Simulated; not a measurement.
Ideal-gas functions of `[NH]=[V]([OH])([OH])[Cl]` at 298.15 K and 1 bar, from a frequency run at PBE0-D4/def2-TZVP.

Molar mass 135.43 g/mol, point group C1 (symmetry number 1), electronic degeneracy 1, moments of inertia 135.138, 229.56, 242.92 u Å². Harmonic wavenumbers (cm⁻¹, unscaled): 165, 183, 216, 255, 271, 348, 406, 422, 451, 490, 685, 723, 756, 814, 1110, 3623, 3821, 3900.

Use S(trans) = R[1.5 ln M + 2.5 ln T − 1.1517]; rotational temperatures θ = 24.2544 K / I; S(rot) = R[ln(√π/σ · √(T³/θAθBθC)) + 1.5]; for each mode x = 1.438777 ν̃/T, S = R[x/(eˣ − 1) − ln(1 − e⁻ˣ)] and H = RT x/(eˣ − 1); 1 cm⁻¹ = 0.0119627 kJ/mol; R = 8.31446 J/(mol·K).

Q: By hand: the entropy, in J/(mol·K).

A: Translation 170.1. Rotation: θ = 0.1795, 0.1057, 0.0998 K, giving 114.4. Vibration, mode by mode: 10.43, 9.61, 8.34, 7.10, 6.65, 4.92, 3.94, 3.70, 3.32, 2.86, 1.36, 1.17, 1.03, 0.82, 0.25, 0.00, 0.00, 0.00, in all 65.5. Electronic 0.0. Sum 350.0 J/(mol·K).

Q: By hand: H − E and G − E in kJ/mol, counted from the electronic energy.

A: Zero-point energy ½ × 18639 × 0.0119627 = 111.5; thermal vibration 11.9; translation, rotation and pV give 4 RT = 9.9. H − E = 133.3 kJ/mol, and G − E = 133.3 − 298.15 × 350.0/1000 = 28.9 kJ/mol.

Vibration gives 19 % of the entropy. The sum counts one conformer and one mirror image; others add a mixing term.

Wall times of runs on this molecule (8 atoms): PBE0-D4/def2-TZVP relaxation, 23 s; PBE0-D4/def2-TZVP vibrational analysis, 94 s. They ran on 4 threads of Intel Xeon Platinum 8488C. The hosts were shared with other jobs. The program was a development build.
